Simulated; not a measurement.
Reactions of C2H9NOSi, SMILES `CC(O)N[SiH3]`.

Gas-phase electronic energies from the program, PBE0-D4/def2-TZVP geometries. CCSD(T)/CBS adds triple-zeta CCSD(T) − MP2 to the extrapolated MP2 energy (def2 sets, frozen cores). This one scheme is used for every species. DFT in def2-TZVPP. B3LYP here is the variant with VWN-RPA as its local correlation; programs differ in this. Elements past krypton have def2 core potentials. For In outer-core shells are correlated without core-valence functions, which leaves a few kJ/mol of doubt a bond. One conformer a species, not always the lowest.

| reaction | B3LYP-D4 (kcal/mol) | CCSD(T)/CBS(def2) (kcal/mol) |
| --- | --- | --- |
| `CC(O)N[SiH3]` + `[OH][In]([SH])[O][SiH3]` → `[SiH3][O][In]([SH])[O][SiH3]` + `CC(N)O` | -13.1 | -13.7 |
| `CC(O)N[SiH3]` + `C1CC1` → `[SiH3]C1CC1` + `CC(N)O` | 11.0 | 10.1 |
| `CC(O)N[SiH3]` + `C#CO` → `C#COC(C)O` + `N[SiH3]` | -2.1 | -1.6 |
| `CC(O)N[SiH3]` + NH₃ → `NC(O)N[SiH3]` + CH₄ | 0.5 | 1.8 |
| `CC(O)N[SiH3]` + `N[SiH](O)Cl` → `N[SiH](Cl)O[SiH3]` + `CC(N)O` | -14.2 | -14.0 |
| `CC(O)N[SiH3]` + CH₃NH₂ → `CNC(C)O` + `N[SiH3]` | -0.8 | -1.6 |
| `CC(O)N[SiH3]` + `F[CH2][AlH2]` → `[CH3][AlH][CH2]F` + `OCN[SiH3]` | -6.8 | -6.3 |
| `CC(O)N[SiH3]` + `C1=C[SiH2]1` → `[SiH3]C1=C[SiH2]1` + `CC(N)O` | 5.7 | 5.7 |
| `CC(O)N[SiH3]` + `[OH][Al]([OH])[O][SiH3]` → `[OH][Al]([O][SiH3])[O][SiH3]` + `CC(N)O` | -15.2 | -15.0 |
| `CC(O)N[SiH3]` + NH₃ → `CC(N)N[SiH3]` + H₂O | 1.2 | 0.0 |

Largest T1 diagnostic: 0.016, for `[OH][In]([SH])[O][SiH3]`.

Wall-clock times of runs on species here (3 to 15 atoms): PBE0-D4/def2-TZVPP single point (25 runs), 0.2 to 9.5 s each on 2 to 8 threads, plus one NVIDIA H100 GPU for 2 of the runs; PBE0-D4/def2-TZVP vibrational analysis (20 runs), 0.8 s to 6.3 min each on 2 to 8 threads, plus one NVIDIA H100 GPU for one of the runs. They ran on various AMD EPYC, Arm Neoverse and Intel Xeon processors (where recorded). Some hosts and some GPUs were shared with other jobs. The program was a development build.
